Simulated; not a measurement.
The gradient vanishes at this geometry of CH5NSi (drawn as C=N[SiH3]) (point group Cs).

```xyz
8

C      1.4857    -0.1746     0.3227
N      0.3062    -0.5277     0.6290
Si    -1.1528     0.0646    -0.1692
H      2.3459    -0.5951     0.8747
H      1.7522     0.5463    -0.4799
H     -1.1373    -0.2827    -1.6271
H     -2.3302    -0.5827     0.4748
H     -1.2698     1.5519    -0.0250
```
Charge 0, spin multiplicity 1.

**Question.** Minimum or saddle, according to PBE/def2-TZVP, restricted as run?

**Answer.** First-order saddle, 190i cm⁻¹. Vibrational wavenumbers (cm⁻¹): 190i, 230, 431, 673, 692, 708 (the lowest ones). The lowest imaginary mode moves mainly H5, H7, H8, H6. Stepping along it and relaxing lowers the energy by 1.96 kcal/mol: the bonds are kept (that point against this one: another conformation, C–N–Si–H torsions 0/121° against 60/180°), and the point group is then Cs (minimum).
